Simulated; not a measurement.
Trial structure: [SiH2]+, start shape: linear.

```xyz
3

Si     0.0000     0.0000     0.0000
H      0.0000     0.0000     1.4655
H      0.0000     0.0000    -1.4655
```
Charge +1, spin multiplicity 2.

Problem. Does this structure survive relaxation with frozen-core CCSD(T)/def2-TZVP, unrestricted as run, and what comes out?

Solution. After 3 energy evaluations the energy has fallen by 0.02 kcal/mol and the intended bonds are there, in a shape that is linear. The end point (D∞h): first-order saddle, 1527i cm⁻¹. The lowest imaginary mode moves mainly H2, H3. The symmetry of the start probably held the run here.
Displaced along the imaginary mode, the structure relaxes by a further 23.4 kcal/mol and now the bonds are those of the previous point, in a shape that is bent, 120° (now against before: sorted bond angles differing by up to 60°). The end point (C2v): minimum.

Final geometry:
Bonds (Å): Si1–H2 1.484, Si1–H3 1.484; angles (°): H2–Si1–H3 120.0.

At the end point <S²> of the reference = 0.76. At the first point: This linear structure has bending modes that are not degenerate, as happens for one component of a Π or Δ state; one real determinant describes such a state only in part. At the first point: The multiplicity was held at 2; other spin states were not compared, and one may lie lower. Bonds are judged by distance (1.2 times the sum of covalent radii, 1.32 for bridging hydrogen, 1.5 where pieces are held stiffly; atoms across a flat four-ring of two O, N, S or halogen bridges, and doubly bridged s-block atoms, are not joined).
